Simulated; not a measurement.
Program: an electronic-structure code. Geometries: PBE0-D4/def2-TZVP. ΔE: electronic, gas phase. CCSD(T)/CBS is the MP2 limit (def2-TZVPP, def2-QZVPP) plus CCSD(T) − MP2 in def2-TZVPP, frozen cores. This one scheme is used for every species. DFT in def2-TZVPP. B3LYP here is the variant with VWN-RPA as its local correlation; programs differ in this. Each species was taken in one conformer, which may not be the lowest.

Consider the formal exchange of groups at a B–C bond: `C=CB(N)CF` + `F[SiH3]` → `C=CB(N)[SiH2]F` + `CF`.

```json
{"level": "PBE-D4", "ΔE (kcal/mol)": "1.0", "difference from CCSD(T)/CBS": "-2.3"}
{"level": "r2SCAN-D4", "ΔE (kcal/mol)": "3.0", "difference from CCSD(T)/CBS": "-0.3"}
{"level": "PBE0-D4", "ΔE (kcal/mol)": "1.9", "difference from CCSD(T)/CBS": "-1.4"}
{"level": "B3LYP-D4", "ΔE (kcal/mol)": "2.9", "difference from CCSD(T)/CBS": "-0.4"}
{"level": "ωB97X-V", "ΔE (kcal/mol)": "3.7", "difference from CCSD(T)/CBS": "0.4"}
{"level": "ωB97M-V", "ΔE (kcal/mol)": "4.5", "difference from CCSD(T)/CBS": "1.2"}
{"level": "B2PLYP", "ΔE (kcal/mol)": "3.8", "difference from CCSD(T)/CBS": "0.5"}
{"level": "PBE", "ΔE (kcal/mol)": "1.4", "difference from CCSD(T)/CBS": "-1.9"}
{"level": "r2SCAN", "ΔE (kcal/mol)": "3.1", "difference from CCSD(T)/CBS": "-0.2"}
{"level": "PBE0", "ΔE (kcal/mol)": "2.3", "difference from CCSD(T)/CBS": "-1.0"}
{"level": "B3LYP", "ΔE (kcal/mol)": "3.5", "difference from CCSD(T)/CBS": "0.2"}
{"level": "HF/def2-TZVPP", "ΔE (kcal/mol)": "5.8", "difference from CCSD(T)/CBS": "2.5"}
{"level": "MP2/def2-TZVPP", "ΔE (kcal/mol)": "4.0", "difference from CCSD(T)/CBS": "0.7"}
{"level": "SCS-MP2/def2-TZVPP", "ΔE (kcal/mol)": "4.1", "difference from CCSD(T)/CBS": "0.8"}
{"level": "CCSD/def2-TZVPP", "ΔE (kcal/mol)": "3.9", "difference from CCSD(T)/CBS": "0.6"}
{"level": "CCSD(T)/def2-TZVPP", "ΔE (kcal/mol)": "3.5", "difference from CCSD(T)/CBS": "0.2"}
{"level": "HF/def2-QZVPP", "ΔE (kcal/mol)": "5.8", "difference from CCSD(T)/CBS": "2.5"}
{"level": "MP2/def2-QZVPP", "ΔE (kcal/mol)": "3.9", "difference from CCSD(T)/CBS": "0.6"}
{"level": "SCS-MP2/def2-QZVPP", "ΔE (kcal/mol)": "4.1", "difference from CCSD(T)/CBS": "0.8"}
{"level": "HF/CBS(def2)", "ΔE (kcal/mol)": "5.8", "difference from CCSD(T)/CBS": "2.5"}
{"level": "MP2/CBS(def2)", "ΔE (kcal/mol)": "3.8", "difference from CCSD(T)/CBS": "0.5"}
{"level": "CCSD/CBS(def2)", "ΔE (kcal/mol)": "3.8", "difference from CCSD(T)/CBS": "0.5"}
{"level": "CCSD(T)/CBS", "ΔE (kcal/mol)": "3.3", "difference from CCSD(T)/CBS": "0"}
```

Largest T1 diagnostic among the species: 0.013.

From PBE to PBE0 (25 % exact exchange), in def2-TZVPP and without D4, ΔE moves by +0.9 kcal/mol. In def2-TZVPP, CCSD(T) changes the Hartree–Fock value by −2.3 kcal/mol (the triples alone add −0.5 kcal/mol) and MP2 changes it by −1.8 kcal/mol.

CCSD(T)/CBS has its own doubt, a few kJ/mol and more with outer-core shells, so smaller differences from it don't rank the levels.

Wall times of runs on species here (5 to 13 atoms): PBE-D4/def2-TZVPP single point (4 runs), 0.65 to 3.5 s each on 2 to 4 threads; B97M-V/def2-TZVPP single point (2 runs), 2.6 to 2.8 s each on 2 threads; r2SCAN-D4/def2-TZVPP single point (4 runs), 1.4 to 7 s each on 2 to 4 threads; wB97M-V/def2-TZVPP single point (4 runs), 2.5 to 16 s each on 2 to 4 threads; PBE0-D4/def2-TZVP relaxation (4 runs), 2.8 to 73 s each on 2 to 4 threads; CCSD(T)/def2-TZVPP single point (4 runs), 1.4 s to 18 min each on 2 to 4 threads. The processor was Arm Neoverse V1 (where recorded). Some hosts were shared with other jobs. The program was a development build.
